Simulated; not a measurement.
All-electron atom: Pa23+ in [Xe] 4f14 (the NIST ground configuration).

Calculated with a radial shooting solver on a logarithmic mesh with Libxc functionals: scalar-relativistic Kohn-Sham, PBE, spin-polarised, spherical densities, finite nucleus; Fermi nuclear charge, rms radius 5.6995 fm.

Energy parts (hartree):
| part | energy |
|---|---|
| total | -26994.5252 |
| kinetic | 31598.7186 |
| electron-nucleus | -66816.3228 |
| Hartree | 8664.5277 |
| exchange-correlation | -441.4486 |

Orbitals (lengths in bohr, moments of r in powers of bohr; r(max) is where P^2 peaks; r(90%) holds 90 % of the orbital's charge):
| orbital | occ. | eigenvalue (hartree) | <1/r> | <r> | r(90%) | r(max) |
|---|---|---|---|---|---|---|
| 1s | 2 | -4168.945 | 120.2 | 0.01388 | 0.0257 | 0.008291 |
| 2s | 2 | -792.8389 | 28.34 | 0.05827 | 0.0910 | 0.04913 |
| 2p | 6 | -664.9635 | 23.82 | 0.05411 | 0.0885 | 0.04184 |
| 3s | 2 | -214.1968 | 10.47 | 0.1502 | 0.221 | 0.1389 |
| 3p | 6 | -178.5576 | 9.191 | 0.1541 | 0.231 | 0.1413 |
| 3d | 10 | -147.0732 | 8.540 | 0.1401 | 0.217 | 0.1154 |
| 4s | 2 | -68.52830 | 4.580 | 0.3247 | 0.464 | 0.3090 |
| 4p | 6 | -56.81079 | 4.049 | 0.3485 | 0.503 | 0.3294 |
| 4d | 10 | -44.83165 | 3.668 | 0.3605 | 0.532 | 0.3320 |
| 4f | 14 | -32.09562 | 3.341 | 0.3544 | 0.547 | 0.2880 |
| 5s | 2 | -28.85540 | 2.174 | 0.6477 | 0.905 | 0.6297 |
| 5p | 6 | -24.86020 | 1.939 | 0.7075 | 0.992 | 0.6880 |

The highest occupied level is 5p at -676.48 eV. The density falls to 0.001 e/bohr^3 at r = 1.60 bohr. The electron density at the nucleus is 6.298e+06 e/bohr^3 (large components only).

Time and hardware: the run behind this took 0.27 s of wall time on one thread (processor not recorded).
